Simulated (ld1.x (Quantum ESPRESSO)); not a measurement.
neptunium (Np): one change to a TM potential, before and after

```
Element                 : Np
Generator               : ld1.x (Quantum ESPRESSO) 7.5
Type                    : norm-conserving Troullier–Martins (Kleinman–Bylander form)
Functional              : Wu–Cohen
Relativity              : scalar-relativistic
Frozen core             : [Rn]
Valence charge          : 7
Reference configuration : 5f4 6d1 7s1 7p1
Partial waves           : 7s (bound): rc 2.55 bohr; 7p (bound): rc 3.95 bohr; 6d (bound): rc 2.90 bohr; 5f (bound): rc 1.70 bohr
Local potential         : all-electron potential smoothed inside 2.15 bohr (lloc = -1)
Core correction         : none
```

Change: all radii scaled by about 0.90 (s 2.28, p 3.54, d 2.60, f 1.52 bohr); local potential all-electron potential smoothed inside 1.92 bohr (lloc = -1).

Cutoffs: the cutoffs (Ry, on a coarse ladder) from which the occupation-weighted sum of valence levels, in a spherical-Bessel basis at the reference potential, stays within 10 and 1 mRy of its value at 400 Ry; they do not see the model core or the augmentation charge, which bear on the density cutoff. Errors are all-electron minus pseudo energies relative to the spin-unpolarised reference configuration.

Problem. What does the change do?

Solution. The potential gets harder (90 Ry and 110 Ry → 110 Ry and 120 Ry); both files keep a bound ghost (p, s); of the 7 tests that both files solve, the error grows in 3 and shrinks in 2 by more than 15 % and 0.3 meV (median size 7.5 → 13.7 meV). A smaller radius makes the pseudo-wave follow the all-electron one further in, where it bends more sharply, so more plane waves are needed.

```tsv
quantity	base	changed
cutoff, loose	90 Ry	110 Ry
cutoff, tight	110 Ry	120 Ry
loose cutoff by channel (10 mRy a level)	s 10 Ry, p 6 Ry, d 8 Ry, f 80 Ry	s 35 Ry, p 6 Ry, d 8 Ry, f 100 Ry
bound ghosts	s, p	s, p
error for 5f4 6d1 7s2 7p0, meV [ΔE -3.35 eV]	-1.7	+29
error for 5f4 6d1 7s1 7p0, meV [ΔE 3.50 eV]	-21	-19
error for 5f4 6d1 7s0 7p0, meV [ΔE 15.69 eV]	+6.5	+3.2
error for 5f4 6d2 7s1 7p0, meV [ΔE -1.23 eV]	+7.5	+14
error for 5f4 6d1.5 7s1.5 7p0, meV [ΔE -2.31 eV]	+0.1	+11
error for 5f4 6d2 7s0 7p0, meV [ΔE 5.12 eV]	-8.2	-5.7
error for 5f5 6d0 7s2 7p0, meV [ΔE -4.30 eV]	-329	-339
```

 A true bound ghost makes a file unfit for plane-wave use even where its test errors are small: the radial tests pick states by their node count and pass the ghost by.

Of two timed runs behind this, the shorter took 2.5 s of wall time and the longer 2.6 s, on one thread (processor not recorded).
